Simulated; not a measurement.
All-electron atom: Pd in [Ar] 3d10 4s2 4p5 4d10 5s1 (not the ground configuration).

Calculated with a radial shooting solver on a logarithmic mesh with Libxc functionals: scalar-relativistic Kohn-Sham, r2SCAN, spin-unpolarised, spherical densities, finite nucleus; meta-GGA in the generalised Kohn-Sham scheme; Fermi nuclear charge, rms radius 4.5318 fm.

Energy parts (hartree):
| part | energy |
|---|---|
| total | -5044.61369 |
| kinetic | 5232.55802 |
| electron-nucleus | -12182.17248 |
| Hartree | 2049.05059 |
| exchange-correlation | -144.04983 |

Orbitals (lengths in bohr, moments of r in powers of bohr; r(max) is where P^2 peaks):
orbital  occ.  eigenvalue (hartree)     <r^2>   r(max)   <1/r>      <r^4>
1s          2             -890.1217  0.001372  0.02066   48.23  4.892e-06
2s          2             -130.6514   0.02254   0.1167   10.96  0.0008751
2p          6             -117.0579   0.01777  0.09341   10.58  0.0006283
3s          2             -23.94338    0.1638   0.3412   3.840    0.04119
3p          6             -19.43662    0.1660   0.3347   3.652    0.04443
3d         10             -12.29574    0.1525   0.2830   3.418    0.04381
4s          2              -3.39935     1.013   0.8517   1.451      1.550
4p          5              -2.10539     1.235   0.9085   1.303      2.425
4d         10              -0.27955     2.635    1.078  0.9370      15.73
5s          1              -0.15710     11.93    2.561  0.4014      248.6

The highest occupied level is 5s at -4.275 eV. Summed over all electrons, <r^2> = 49.49 bohr^2, which gives a Langevin (diamagnetic) susceptibility term of -39.2 x 10^-6 cm^3/mol.

Cost: the calculation behind this took 0.14 s of wall time on one thread (processor not recorded).
